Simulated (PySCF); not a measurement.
`ClC1=C=CCCCCC1`, C$_{8}$H$_{11}$Cl

Geometry:
```tsv
atom	x (Å)	y (Å)	z (Å)
Cl1	1.242	2.340	1.980
C2	0.954	1.957	0.300
C3	-0.183	2.246	-0.282
C4	-1.319	2.040	-0.904
C5	-1.988	0.694	-0.765
C6	-1.123	-0.369	-0.090
C7	0.165	-0.768	-0.849
C8	1.515	-0.410	-0.209
C9	1.957	1.052	-0.358
H10	-1.780	2.795	-1.552
H11	-2.941	0.807	-0.218
H12	-2.272	0.357	-1.780
H13	-1.751	-1.263	0.044
H14	-0.868	-0.031	0.929
H15	0.158	-1.861	-0.981
H16	0.134	-0.354	-1.873
H17	2.296	-1.045	-0.659
H18	1.493	-0.668	0.864
H19	2.954	1.200	0.083
H20	2.023	1.312	-1.426
```

Computed with TDDFT CAM-B3LYP/aug-cc-pVDZ circular dichroism and optical rotation, one conformer, gas phase (PySCF). Geometry: PBE0-D3(BJ)/def2-SVP.

No stereocentre is labelled: unless the shape is locked (an allene, a helicene, a hindered biaryl), the mirror image is equally populated and a measured rotation or CD is zero.

Question: List the lowest 12 singlet excitations with oscillator and rotatory strengths.

Answer: Rotatory strengths R in 10⁻⁴⁰ esu² cm², velocity form and length form (origin at the centre of mass); f in length form.
```
state  E (eV)  λ (nm)       f  R (velocity)  R (length)                                    main
    1    4.92     252   0.002         -13.3       -13.4      HOMO→LUMO+3 0.39, HOMO→LUMO+2 0.23
    2    5.64     220   0.004          -4.1        -4.3  HOMO−1→LUMO+1 0.33, HOMO−1→LUMO+5 0.17
    3    6.12     202   0.116         -39.9       -39.6      HOMO→LUMO+1 0.21, HOMO→LUMO+5 0.18
    4    6.34     195   0.085          -9.6        -8.8        HOMO→LUMO 0.52, HOMO→LUMO+1 0.11
    5    6.65     186   0.070         +43.8       +44.5    HOMO−1→LUMO 0.38, HOMO−1→LUMO+2 0.17
    6    6.76     184   0.027          +8.2        +9.4      HOMO→LUMO+3 0.21, HOMO→LUMO+2 0.20
    7    6.80     182   0.006          -2.3        -2.3      HOMO→LUMO+5 0.22, HOMO→LUMO+1 0.21
    8    6.88     180   0.353        -103.3      -102.3  HOMO−1→LUMO+3 0.26, HOMO−1→LUMO+5 0.12
    9    6.98     178   0.056         -10.4       -10.3        HOMO→LUMO+4 0.31, HOMO→LUMO 0.23
   10    7.24     171  0.0004          -4.5        -4.7  HOMO−2→LUMO+3 0.28, HOMO−2→LUMO+1 0.22
   11    7.27     171   0.015          +5.0        +5.3                       HOMO→LUMO+13 0.14
   12    7.35     169   0.013          +1.4        +1.5    HOMO→LUMO+6 0.25, HOMO−1→LUMO+3 0.16
```

Among the states computed, the strongest CD band (largest |R|) is state 8. The largest dissymmetry factor in size, g = 4R/(D+G), with D and G the electric and magnetic dipole strengths, is -0.13 for state 10 (velocity form, f = 0.0004), among bands with |R| over 0.5. The mirror image has the same energies and oscillator strengths and all R with the opposite sign.

The PySCF run behind this (20 atoms in its input) took 3.5 min of wall time on one thread of Arm Neoverse V2, with a peak memory of 1.5 GiB. The host was shared, so the time is rough.
